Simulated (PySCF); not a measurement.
Al(Cl)2(SiH3) (AlCl₂H₃Si), SMILES [SiH3][Al]([Cl])[Cl]. Atoms are numbered in the order given.

```xyz
7

Al    -0.0710     0.0270    -0.0320
Cl    -1.7766    -1.1737    -0.2768
Cl    -0.1198     1.9170    -0.9468
Si     1.8767    -0.7352     1.2042
H      2.5142     0.4073     1.9275
H      2.8750    -1.3052     0.2452
H      1.4983    -1.7960     2.1866
```

Geometry optimised at PBE0-D3(BJ)/def2-SVP.

Level of theory: CAM-B3LYP/def2-TZVP in PySCF.

Atomic charges (e):

```csv
atom,meta-Löwdin,IAO,Löwdin,Mulliken
Al1,0.70,0.79,-0.63,0.52
Cl2,-0.32,-0.35,0.29,-0.22
Cl3,-0.32,-0.35,0.29,-0.22
Si4,0.15,0.20,0.10,0.01
H5,-0.07,-0.10,-0.02,-0.02
H6,-0.07,-0.10,-0.02,-0.03
H7,-0.07,-0.10,-0.02,-0.02
```
